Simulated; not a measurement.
# Nudged elastic band run: B9H2SN9

input.yaml

```yaml
crystal:
  lattice:
    - [7.53, 0.0, 0.0]
    - [-3.765, 6.521171, 0.0]
    - [0.0, 0.0, 12.0]
  atoms:
    - { symbol: B, position: [0.01589812, 0.01170817, 0.07007231] }
    - { symbol: "N", position: [0.23812727, 0.12280534, 0.07012674] }
    - { symbol: B, position: [0.01600924, 0.344877, 0.06991984] }
    - { symbol: "N", position: [0.23811368, 0.45612918, 0.07019005] }
    - { symbol: B, position: [0.01593685, 0.67857029, 0.0700639] }
    - { symbol: "N", position: [0.23812363, 0.78947901, 0.07039465] }
    - { symbol: B, position: [0.34903759, 0.01167046, 0.07005631] }
    - { symbol: "N", position: [0.57144885, 0.12280543, 0.07025011] }
    - { symbol: B, position: [0.349249, 0.34502797, 0.07004727] }
    - { symbol: "N", position: [0.57146052, 0.45614202, 0.06956946] }
    - { symbol: B, position: [0.34927997, 0.6783161, 0.07024394] }
    - { symbol: "N", position: [0.57147276, 0.78948762, 0.07019041] }
    - { symbol: B, position: [0.68272538, 0.01159837, 0.06989042] }
    - { symbol: "N", position: [0.90479743, 0.12280323, 0.06961814] }
    - { symbol: B, position: [0.6824201, 0.34517087, 0.06961755] }
    - { symbol: "N", position: [0.90479459, 0.45615492, 0.07028467] }
    - { symbol: B, position: [0.68257237, 0.67834917, 0.07005291] }
    - { symbol: "N", position: [0.90479601, 0.78947511, 0.07012511] }
    - { symbol: S, position: [0.74248007, 0.2885506, 0.37348038] }
    - { symbol: H, position: [0.6156475, 0.1596654, 0.29443835] }
    - { symbol: H, position: [0.87077776, 0.41686985, 0.29470029] }
basis:
  ecutwfc: 420.0
kpoints:
  mp_grid: { grid: [2, 2, 1] }
hamiltonian:
  xc: pbe
  dispersion: d3bj
  pseudopotentials: { kind: paw, paw: { folder: soft_1 } }
scf:
  occupations: { method: gaussian, width: 0.05 }
  lower_state_search: "off"
neb:
  images: 5
  f_tol: 0.05
  initial_path: linear
  max_iterations: 33
  final_atoms:
    - { symbol: B, position: [0.01593686, 0.01190364, 0.0700639] }
    - { symbol: "N", position: [0.23812364, 0.12281236, 0.07039465] }
    - { symbol: B, position: [0.01589813, 0.34504152, 0.07007231] }
    - { symbol: "N", position: [0.23812728, 0.45613869, 0.07012674] }
    - { symbol: B, position: [0.01600925, 0.67821035, 0.06991984] }
    - { symbol: "N", position: [0.23811369, 0.78946253, 0.07019005] }
    - { symbol: B, position: [0.34927998, 0.01164945, 0.07024394] }
    - { symbol: "N", position: [0.57147277, 0.12282097, 0.07019041] }
    - { symbol: B, position: [0.3490376, 0.34500381, 0.07005631] }
    - { symbol: "N", position: [0.57144886, 0.45613878, 0.07025011] }
    - { symbol: B, position: [0.34924901, 0.67836132, 0.07004727] }
    - { symbol: "N", position: [0.57146053, 0.78947537, 0.06956946] }
    - { symbol: B, position: [0.68257238, 0.01168252, 0.07005291] }
    - { symbol: "N", position: [0.90479602, 0.12280846, 0.07012511] }
    - { symbol: B, position: [0.68272539, 0.34493172, 0.06989042] }
    - { symbol: "N", position: [0.90479744, 0.45613658, 0.06961814] }
    - { symbol: B, position: [0.68242011, 0.67850422, 0.06961755] }
    - { symbol: "N", position: [0.9047946, 0.78948827, 0.07028467] }
    - { symbol: S, position: [0.74248008, 0.62188395, 0.37348038] }
    - { symbol: H, position: [0.61564751, 0.49299875, 0.29443835] }
    - { symbol: H, position: [0.87077777, 0.7502032, 0.29470029] }
  order_check: true
```

Command:

```bash
$ dft run input.yaml --threads 1 --pin off --max-ram 3072MiB --backend cpu --events-out ev --progress --plain --runs-dir out
```

Output, in part (warnings, iteration lines):

```
NEB end point (image 0): max|allowed force component| = 1.038e-2 eV/Å (the criterion of neb.relax_end_points is 1.000e-2)
NEB end point (image 6): max|allowed force component| = 1.037e-2 eV/Å (the criterion of neb.relax_end_points is 1.000e-2)
NEB iter   1: max|band force component| = 5.675e-2 eV/Å  barrier→ = 0.0147 eV  barrier← = 0.0147 eV  CI = image 3  Δτ_max = 0.1287 Å  (63 SCF iters)
NEB iter   2: max|band force component| = 6.435e-2 eV/Å  barrier→ = 0.0142 eV  barrier← = 0.0142 eV  CI = image 3  Δτ_max = 0.0564 Å  (34 SCF iters)
NEB iter   3: max|band force component| = 1.817e-2 eV/Å  barrier→ = 0.0126 eV  barrier← = 0.0126 eV  CI = image 3  CI's point: of a kind that is not told: the force calls were inconclusive, a negative curvature could not be distinguished from the path's own, the only one lies far off the path, or fixed occupations may fill a level only in part  Δτ_max = 0.0000 Å  (334 SCF iters)
```

The run converged. By the program's own check the climbing image is of a kind that is not told: the force calls were inconclusive, a negative curvature could not be distinguished from the path's own, the only one lies far off the path, or fixed occupations may fill a level only in part (lowest curvatures found: -0.06 and -0.00 eV/Å²). Limits of this set-up: slab without dipole correction.

Final band:

```csv
image,path coordinate (Å),energy (eV)
0,0.00,0.000
1,0.66,0.003
2,1.33,0.009
3,1.99,0.013
4,2.68,0.009
5,3.36,0.002
6,4.04,0.000
```

The run took 6.9 min on 1 thread of Arm Neoverse V2 (shared host), peak memory 1.1 GiB.
